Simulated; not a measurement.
Consider the redistribution: `[SiH3][SiH2][GeH3]` + `C=C([SiH3])OC` → `CO[SiH2][GeH3]` + `C=C([SiH3])[SiH3]`.

Isolated molecules relaxed with PBE0-D4/def2-TZVP; ΔE leaves out vibrations. CCSD(T)/CBS adds triple-zeta CCSD(T) − MP2 to the extrapolated MP2 energy (def2 sets, frozen cores). Functionals use def2-TZVPP. For Ge outer-core shells are correlated without core-valence functions, which leaves a few kJ/mol of doubt a bond. Scalar relativity is left out up to krypton. One conformer a species, not always the lowest.

| level | ΔE (kJ/mol) |
| --- | --- |
| PBE0-D4 | -100.6 |
| ωB97X-V | -113.1 |
| MP2/def2-TZVPP | -130.2 |
| HF/CBS(def2) | -141.6 |

Task: What does CCSD(T)/CBS give? (Best estimate.)

Result: the program gave: -123.7 kJ/mol. The listed levels differ from it by 23.1, 10.6, -6.5, -17.9 kJ/mol.

Largest T1 diagnostic among the species: 0.013.

From PBE to PBE0 (25 % exact exchange), in def2-TZVPP and without D4, ΔE moves by −9.7 kJ/mol. In def2-TZVPP, CCSD(T) changes the Hartree–Fock value by +19.3 kJ/mol (the triples alone add +3.8 kJ/mol) and MP2 changes it by +9.0 kJ/mol.

CCSD(T)/CBS has its own doubt, a few kJ/mol and more with outer-core shells, so smaller differences from it don't rank the levels.

Wall times of runs on species here (11 to 13 atoms): PBE0-D4/def2-TZVPP single point (4 runs), 2.7 to 3.7 s each; PBE0-D4/def2-TZVP vibrational analysis (2 runs), 1.8 to 2.8 min each. They ran on 4 threads of Arm Neoverse V1 or Arm Neoverse V2. The hosts were shared, so the times are rough. The program was a development build.
